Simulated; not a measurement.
Task: Charge is removed step by step from the 4f down level of the bohrium ion Bh+, starting from [Xe] 4f(up 7, down 7) 5d10 5f14 6s2 6p6 6d4 7s2. All-electron calculation, non-relativistic Kohn-Sham, BLYP, spin-polarised, spherical densities, point nucleus; open shells are filled with parallel spins first (spin-orbit coupling, left out, can overturn this in heavy ions); relativity is left out, which matters for an element this heavy. Program: a radial shooting solver on a logarithmic mesh with Libxc functionals. At the starting occupation the eigenvalue is -869.04 eV. Estimate the energy to remove one whole electron from this level, the eigenvalue at the end, and how far E(n) bends from a straight line.

Result: Delta-SCF 891.93 eV; final eigenvalue -915.19 eV; the deviation from the straight line is -5.769 eV at 0.5 electron removed, the largest on the grid computed. Slater's transition state (half an electron removed) gives 891.83 eV. Integrating minus the eigenvalue over the occupation (Janak's theorem) gives 891.93 eV. The mean slope of the eigenvalue, de/dn, is 46.1 eV per electron.

Time and hardware: 11 timed runs behind this took 0.22 to 0.24 s of wall time each (median 0.23 s), on one thread (processor not recorded).
